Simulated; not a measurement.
Reactions of CH₄AlBr, SMILES `[CH3][AlH][Br]`.

Computed with an electronic-structure code on PBE0-D4/def2-TZVP structures; ΔE is electronic, products minus reactants. CCSD(T)/CBS is the MP2 limit (def2-TZVPP, def2-QZVPP) plus CCSD(T) − MP2 in def2-TZVPP, frozen cores. This one scheme is used for every species. DFT in def2-TZVPP. For Br, Se outer-core shells are correlated without core-valence functions, which leaves a few kJ/mol of doubt a bond. Scalar relativity is left out up to krypton. One conformer a species, not always the lowest.

```
                                                           reaction  r2SCAN-D4 (kJ/mol)  MP2/CBS(def2) (kJ/mol)
         `[CH3][AlH][Br]` + `OC1BC1` → `[CH3][AlH][C]1(O)BC1` + HBr                 150                     159
             `[CH3][AlH][Br]` + `CCCl` → `[CH3][AlH][CH2]CCl` + HBr                 183                     188
                        `[CH3][AlH][Br]` + H₂ → `[CH3][AlH2]` + HBr                 162                     170
`[CH3][AlH][Br]` + `FC(F)(F)[SeH]` → `C[Se]C(F)(F)F` + `[AlH2][Br]`                  45                      40
           `[CH3][AlH][Br]` + `O[Si]Cl` → `CO[Si]Cl` + `[AlH2][Br]`                 101                     107
         `[CH3][AlH][Br]` + `O[SiH3]` → `[CH3][AlH][O][SiH3]` + HBr                   7                      10
                      `[CH3][AlH][Br]` + H–F → `[F][AlH][Br]` + CH₄                -190                    -187
                   `[CH3][AlH][Br]` + `BO` → `B[O][AlH][CH3]` + HBr                  30                      34
                  `[CH3][AlH][Br]` + `CF` → `F[CH2][AlH][Br]` + CH₄                  22                      27
```

Q: Give the CCSD(T)/CBS values in the same order. (An estimate is asked.)

A: Computed: 157, 183, 159, 40, 101, 7, -185, 31, 25 kJ/mol.

Largest T1 diagnostic: 0.014, for `[CH3][AlH][C]1(O)BC1`.

Wall-clock times of runs on species here (2 to 14 atoms): PBE0-D4/def2-TZVPP single point (22 runs), 0.05 to 6.5 s each on 2 to 4 threads; CCSD(T)/def2-TZVPP single point (22 runs), 0.1 s to 9.4 min each on 2 to 4 threads, plus one NVIDIA H100 GPU for one of the runs; PBE0-D4/def2-TZVP relaxation (22 runs), 0.15 s to 4.6 min each on 2 to 4 threads; PBE0-D4/def2-TZVP vibrational analysis (20 runs), 0.15 s to 3.6 min each on 2 to 4 threads. They ran on various AMD EPYC, Arm Neoverse and Intel Xeon processors (where recorded). Some hosts and some GPUs were shared, and the program was a development build.
